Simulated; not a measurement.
Input:

Input:
```yaml
crystal:
  periodic: [false, false, false]
  atoms:
    - {symbol: Sn, position_ang: [0.00492877, 0.00676685, -0.00678407]}
    - {symbol: H, position_ang: [-1.40514352, 0.83525172, -0.58533641]}
    - {symbol: H, position_ang: [0.39584740, -0.78313625, -1.50131612]}
    - {symbol: H, position_ang: [-0.61037126, -0.34543870, 1.57689252]}
    - {symbol: H, position_ang: [1.63920062, 0.32071270, 0.48324795]}
basis:
  gaussian:
    orbitals: def2-TZVP
hamiltonian:
  xc: b3lyp
  dispersion: d3bj
total_charge: 1
magnetization: {spin_polarized: true, initial_magnetization: 1}
relax: {f_tol: 0.002, max_steps: 150}
```

Question: Which total energy does the run end on?

Answer: -216.41313 Eh (B3LYP-D3(BJ)/def2-TZVP). The SnH4+ cation does not keep its four Sn–H bonds: two hydrogens pair up during the relaxation, and this energy is that of an SnH2+···H2 complex (doublet). The basis has 74 functions.
